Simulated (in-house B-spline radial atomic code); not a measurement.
Configurations of Pu⁶⁺, with energies counted from [Xe] 4f14 5d10 (5f5/2)3 6s2 (6p1/2)2 (6p3/2)3. All numbers are computed (Dirac-Hartree-Fock, average of each configuration as written; Fermi nucleus of rms radius 5.8948 fm) with a B-spline radial code for spherical atoms, not measured. Energies include first-order Breit, QED and recoil terms.

Occupations are held fixed; configurations that lie above the ionisation limit could autoionise.

```csv
configuration,E - E(ref) (eV),highest orbital,its <r> (bohr)
[Xe] 4f14 5d10 (5f5/2)2 (5f7/2)1 6s2 (6p1/2)2 (6p3/2)3,2.0381,5f7/2,1.154
[Xe] 4f14 5d10 (5f5/2)1 (5f7/2)2 6s2 (6p1/2)2 (6p3/2)2 (6d5/2)1,32.931,6d5/2,2.077
[Xe] 4f14 5d10 (5f5/2)1 (5f7/2)1 6s2 (6p1/2)2 (6p3/2)3 (6g9/2)1,63.16,6g9/2,5.778
[Xe] 4f14 5d10 (5f5/2)1 (5f7/2)1 6s2 (6p1/2)2 (6p3/2)3 (7g7/2)1,68.249,7g7/2,8.417
[Xe] 4f14 5d10 (5f5/2)3 6s2 (6p1/2)2 (6p3/2)2 (9g7/2)1,81.429,9g7/2,15.06
[Xe] 4f14 5d10 (5f5/2)3 6s2 (6p1/2)1 (6p3/2)3 (10d3/2)1,91.887,10d3/2,11.52
```

**Question.** Order these further configurations by energy, lowest first.
A. [Xe] 4f14 5d10 (5f5/2)1 (5f7/2)2 6s2 (6p1/2)2 (6p3/2)3
B. [Xe] 4f14 5d10 (5f5/2)1 (5f7/2)1 6s2 (6p1/2)2 (6p3/2)3 9s1
C. [Xe] 4f14 (5d3/2)3 (5d5/2)6 (5f5/2)3 6s2 (6p1/2)2 (6p3/2)3 (6f7/2)1
D. [Xe] 4f14 5d10 (5f5/2)1 (5f7/2)2 6s2 (6p1/2)1 (6p3/2)3 (9d3/2)1
E. [Xe] 4f14 5d10 (5f5/2)3 (5f7/2)1 6s2 (6p3/2)4

**Answer.** A (3.462 eV), E (41.331 eV), B (60.661 eV), D (90.705 eV), C (165.66 eV).

**Question.** How far above the reference does [Xe] 4f14 5d10 (5f5/2)1 (5f7/2)2 6s2 (6p1/2)2 (6p3/2)2 9s1 lie?

**Answer.** 72.1 eV; its least bound orbital is 9s1/2 with <r> = 6.632 bohr.

Run times: 13 timed runs behind this took 1.3 to 1.7 s of wall time each (median 1.5 s), on one thread (processor not recorded).
